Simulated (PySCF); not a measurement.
Species: C8H10O.
SMILES with atom numbers: `[CH3:1][CH2:2][O:3][c:4]1[cH:5][cH:6][cH:7][cH:8][cH:9]1` (hydrogens: H10, H11, H12 on C1; H13, H14 on C2; H15 on C5; H16 on C6; H17 on C7; H18 on C8; H19 on C9)

Geometry (PBE0-D3(BJ)/def2-SVP, Å), atoms numbered from 1 in this order:
```xyz
19
C8H10O angstrom
C      3.0972   -0.0819    0.0886
C      1.7241    0.5344    0.1888
O      0.7722   -0.4823   -0.0146
C     -0.5400   -0.1740    0.0256
C     -1.4313   -1.2349   -0.1913
C     -2.8010   -1.0118   -0.1672
C     -3.3092    0.2680    0.0727
C     -2.4231    1.3184    0.2871
C     -1.0422    1.1104    0.2658
H      3.8722    0.6831    0.2409
H      3.2453   -0.5368   -0.9016
H      3.2258   -0.8660    0.8489
H      1.5755    1.0005    1.1813
H      1.5963    1.3311   -0.5685
H     -1.0155   -2.2270   -0.3771
H     -3.4832   -1.8484   -0.3380
H     -4.3871    0.4409    0.0915
H     -2.8041    2.3252    0.4762
H     -0.3704    1.9517    0.4374
```

The closed-shell ground state was solved at several levels (PySCF, density fitting, gas phase, non-relativistic).

```tsv
level	basis functions	total energy (Eh)	HOMO (eV)	LUMO (eV)	gap (eV)	dipole (D)
B3LYP/pcSseg-1	203	-386.0551	-6.17	-0.34	5.83	1.43
CAM-B3LYP/def2-SVPD	263	-385.6217	-7.61	0.85	8.46	1.37
```

Problem. What might PBE0/pcSseg-1 (203 basis functions) give for the same quantities?

Solution. Total energy -385.5869 Eh, HOMO -6.39 eV, LUMO -0.16 eV, gap 6.23 eV, dipole 1.45 D.

Problem. Over all these levels, which gives the widest orbital gap and which the narrowest?

Solution. CAM-B3LYP/def2-SVPD (range-separated hybrid) has the widest, 8.46 eV, and B3LYP/pcSseg-1 (global hybrid, 20 % exact exchange) the narrowest, 5.83 eV. Functional and basis both differ between the two, so the spread mixes both effects.

Problem. How far do the dipole and the HOMO energy spread over the levels?

Solution. The dipole runs from 1.37 to 1.45 D (mean 1.41 D) and the HOMO from -7.61 to -6.17 eV.

One conformer stands for the species.

Wall-clock times with 19 atoms in the input: B3LYP/pcSseg-1 NMR shielding, 36 s; PBE0/pcSseg-1 NMR shielding, 47 s; TDDFT CAM-B3LYP/def2-SVPD, 76 s. They ran on one thread (processor not recorded). The times give a sense of scale, and aren't a controlled comparison.
